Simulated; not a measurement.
Program: an electronic-structure code.

Basis-set series for CH2Cl2OSi. The species carries charge 0 and has multiplicity 1. The bonds changed during the relaxation, so this is another structure than the one it started from. The geometry is a stationary point of PBE0-D4/def2-TZVP.

```
atom    x (Å)    y (Å)    z (Å)
 Cl1  -1.5878  -0.2330   1.4231
  C2  -0.6717   0.6867   0.1777
  O3   0.4048   0.0063  -0.3344
 Si4   0.9876  -1.5098   0.0093
 Cl5   2.5909  -1.4599  -1.3283
  H6  -1.3856   0.9087  -0.6146
  H7  -0.3382   1.6010   0.6672
```

```tsv
functional	basis	functions	energy (Eh)	HOMO (eV)	LUMO (eV)
PBE0-D4	def2-SVP	92	-1323.46356	-7.28	-2.00
PBE0-D4	def2-TZVPP	216	-1324.02269	-7.39	-2.12
ωB97M-V	def2-SVP	92	-1323.91514	-9.32	0.11
ωB97M-V	def2-TZVPP	216	-1324.47420	-9.47	-0.10
```

Give the rows for def2-QZVPP. (An estimate is asked.)

The calculation gave: 
| functional | basis | functions | energy (Eh) | HOMO (eV) | LUMO (eV) |
| --- | --- | --- | --- | --- | --- |
| PBE0-D4 | def2-QZVPP | 384 | -1324.06605 | -7.43 | -2.17 |
| ωB97M-V | def2-QZVPP | 384 | -1324.51555 | -9.52 | -0.21 |

Wall-clock times of runs on this molecule (7 atoms): PBE0-D4/def2-SVP single point, 1.6 s; PBE0-D4/def2-QZVPP single point, 13 s; wB97M-V/def2-TZVPP single point, 18 s; PBE0-D4/def2-TZVP vibrational analysis, 2.8 min. They ran on 2 threads of Arm Neoverse V1. The hosts were shared with other jobs. The program was a development build.
